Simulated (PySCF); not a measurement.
Input for PySCF:
```python
from pyscf import gto, scf, dft

mol = gto.M(
    atom='''
O     0.00838048    0.00164066    0.09925610
H    -0.05320696    0.86638286   -0.40979171
H    -0.01383690   -0.87950812   -0.38425707
''',
    basis='6-31g',
    charge=1,
    spin=1,
    verbose=4,
)

mf = dft.UKS(mol)
mf.xc = 'blyp'
mf.kernel()
```

### Question
What does this run give for the HOMO energy, total energy?

### Answer

```yaml
HOMO energy: -19.68 eV
total_energy: -75.922366 Ha
```

These values belong to the state on which the SCF converged, which isn't shown to be the lowest.
